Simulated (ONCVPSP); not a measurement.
**Am: one change to an ONCV potential, before and after**

americium (Am), optimised norm-conserving Vanderbilt (ONCV), made with ONCVPSP 4.0.1 (PBE, non-relativistic). Core [Xe] 4f14 5d10, reference 5f7 6s2 6p6 6d1 7s1. Waves: 6s+7s: rc 3.05 bohr, ncon 4, nbas 7, qcut 3.5 1/bohr, 2 projectors; 6p: rc 2.60 bohr, ncon 3, nbas 8, qcut 4.2 1/bohr, 3 projectors, debl 3.9 Ha; 6d: rc 3.30 bohr, ncon 3, nbas 7, qcut 4.8 1/bohr, 3 projectors, debl 1.9 Ha; 5f: rc 1.05 bohr, ncon 4, nbas 8, qcut 10.7 1/bohr, 2 projectors, debl 3.6 Ha. Local part: polynomial inside 0.85 bohr (lpopt 5, dvloc0 0 Ha). Core correction: polynomial model core, fcfact 0.7.

Change: f: qcut 14.7.

Cutoffs: the cutoffs (Ha) at which the residual kinetic energy of the hardest occupied pseudo-wave falls to 1 and 0.1 mHa per electron; they do not see the model core or the augmentation charge, which bear on the density cutoff. Errors are all-electron minus pseudo energies relative to the spin-unpolarised reference configuration.

**Question.** What does the change do?

**Answer.** The potential gets softer (138 Ha and 237 Ha → 80 Ha and 93 Ha); both files keep a bound ghost (d, p, s); the errors of the 4 common tests hardly move.

```csv
quantity,base,changed
"cutoff, loose",138 Ha,80 Ha
"cutoff, tight",237 Ha,93 Ha
loose cutoff by channel,"s 2.8 Ha, p 4.6 Ha, d 5.4 Ha, f 138 Ha","s 2.8 Ha, p 4.6 Ha, d 5.4 Ha, f 80 Ha"
bound ghosts,"s, p, d","s, p, d"
GHOST(+) flags under 300 eV,p at 240.6 eV,p at 240.6 eV
"error for 5f7 6s2 6p6 6d0 7s2, meV [ΔE -0.84 eV]",-4.1,-4.1
"error for 5f7 6s2 6p6 6d0 7s1, meV [ΔE 4.54 eV]",-2.3,-2.3
"error for 5f7 6s2 6p6 6d0 7s0, meV [ΔE 14.54 eV]",+1.6,+1.6
"error for 5f7 6s2 6p6 6d1 7s0, meV [ΔE 4.58 eV]",-0.6,-0.6
s: phases at 3.10 bohr within 0.05 rad from the reference energy up to (Ha; the scan ends near 5),2.8,2.8
p: phases at 2.64 bohr within 0.05 rad from the reference energy up to (Ha; the scan ends near 5),1.0,1.0
d: phases at 3.35 bohr within 0.05 rad from the reference energy up to (Ha; the scan ends near 5),to the end of the scan,to the end of the scan
f: phases at 1.07 bohr within 0.05 rad from the reference energy up to (Ha; the scan ends near 5),to the end of the scan,to the end of the scan
"rms error of d²Exc/dni dnj with the model core, mHa",1.67,1.66
```

 A true bound ghost makes a file unfit for plane-wave use even where its test errors are small: the radial tests pick states by their node count and pass the ghost by.

The phases are scanned on a grid, which can step over a narrow ghost, so a range of agreement may be shorter than given.

Time and hardware: of two timed runs behind this, the shorter needed 9.7 s of wall time and the longer 9.8 s, on one thread (processor not recorded).
